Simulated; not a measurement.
CH$_{3}$FMoO$_{3}$ (`C[O][Mo](=[O])(=[O])[F]`), relaxed with RKS PBE-D4/def2-SVP from a rough embedded geometry. The force threshold is 0.03 eV/Å; the program also tests the step.

The species carries charge 0 and has multiplicity 1. Mo takes the def2 core potential.

Start:

```xyz
9

C     0.445    0.994   -0.983
O     0.137    1.091    0.369
Mo   -0.465   -0.779    0.990
O    -2.081   -1.070    0.419
O    -0.492   -0.781    2.825
F     0.838   -2.137    0.351
H     0.668    1.934   -1.416
H    -0.418    0.485   -1.460
H     1.368    0.263   -1.095
```

Q: By how much does the energy fall, and how many steps does the optimiser take? (Best estimate.)

A: the program gave: 1.52 eV, in 17 steps, 2 of them rejected.

Q: Which bonds change most? (Best estimate.)

A: Computed: O2–Mo3 from 2.060 to 1.854 Å; Mo3–O5 from 1.835 to 1.698 Å; Mo3–F6 from 1.988 to 1.864 Å; C1–H9 from 1.183 to 1.110 Å.

Q: Give the relaxed structure. (Estimate.)

A: the program gave:
```xyz
9

C     0.442    1.043   -1.113
O     0.601    0.191    0.004
Mo   -0.352   -0.975    1.084
O    -1.884   -1.211    0.395
O    -0.587   -0.266    2.609
F     0.547   -2.599    1.257
H     0.373    2.098   -0.773
H    -0.471    0.781   -1.691
H     1.331    0.938   -1.772
```
